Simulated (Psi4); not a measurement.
C$_{3}$H$_{9}$O$_{3}$Si, charge +1, singlet, geometry from GFN2-xTB (a state made from the parent by changing its charge). Base run: B3LYP/STO-3G (Psi4 1.11).

Input for Psi4:
```
memory 2 GB

molecule mol {
1 1
  C    -0.741345    2.707650   -0.131389
  O     0.082883    1.556769    0.038889
  Si   -0.000187   -0.000130   -0.000361
  O     1.273154   -0.855197    0.281860
  C     2.654685   -0.701947    0.599165
  O    -1.355219   -0.701506   -0.322903
  C    -1.913679   -2.005572   -0.465690
  H    -1.760087    2.436815   -0.397256
  H    -0.734293    3.261195    0.806866
  H    -0.297995    3.315400   -0.919365
  H     2.929596    0.344765    0.703011
  H     2.837854   -1.231435    1.533481
  H     3.231077   -1.162182   -0.202589
  H    -2.697026   -2.113862    0.283645
  H    -2.348196   -2.069260   -1.462682
  H    -1.162822   -2.780927   -0.335336
}

set basis sto-3g
set reference rks

energy('b3lyp')
print_variables()
```

Variants of this job, named by their change:

```tsv
change	ΔE vs base (µEh)	SCF cycles	grid points	basis functions
base	0.0	8	339629	48
level_shift = 0.3	0.0	8	339629	48
dft_pruning_scheme = robust	-1.0	8	231907	48
dft_radial_points = 150	0.6	8	673787	48
scf_initial_accelerator = ediis	0.0	8	339629	48
dft_radial_points = 35	-62.8	8	161761	48
dft_spherical_points = 110	497	8	124052	48
cholesky_tolerance = 1e-6 (with scf_type cd)	?	8	339629	48
dft_spherical_points = 974	-0.4	8	1093256	48
damping_percentage = 50	1.7	35	339629	48
scf_type = mem_df	0.0	8	339629	48
dft_nuclear_scheme = becke	11.9	8	337234	48
e_convergence = 1e-10	0.0	9	339629	48
```

**Question.** What belongs in the gaps?

**Answer.** 
- cholesky_tolerance = 1e-6 (with scf_type cd), ΔE vs base (µEh): 2466
